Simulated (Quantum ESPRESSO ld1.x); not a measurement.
The fermium ion Fm67+, 33 electrons, occupied as [Ar] 3d10 4s2 4p3. Calculated with ld1.x of Quantum ESPRESSO 7.5: Dirac Kohn-Sham, PBEsol, spin-unpolarised, spherical densities, point nucleus; open shells are shared between the two j in proportion to 2j + 1. Some entries of the table are withheld. Estimate them.

orbital,occ.,eigenvalue (eV),<r> (bohr)
1s1/2,2,-146892,0.01197
2s1/2,2,-31808.2,0.04929
2p1/2,2,-30897.3,(1)
2p3/2,4,-25022.5,(2)
3s1/2,2,-11222.4,0.1272
3p1/2,2,(3),0.1187
3p3/2,4,(4),0.1378
3d3/2,4,-8815.67,(5)
3d5/2,6,-8534.72,(6)
4s1/2,2,-5486.79,(7)
4p1/2,1,-5311.39,0.2473
4p3/2,2,-4807.08,0.2742

Answer. 
(1) 2p1/2 <r> (bohr): 0.03942
(2) 2p3/2 <r> (bohr): 0.05076
(3) 3p1/2 eigenvalue (eV): -10826.8
(4) 3p3/2 eigenvalue (eV): -9388.06
(5) 3d3/2 <r> (bohr): 0.1179
(6) 3d5/2 <r> (bohr): 0.1233
(7) 4s1/2 <r> (bohr): 0.2528

Timing: the run behind this needed 0.6 s on one thread (processor not recorded).
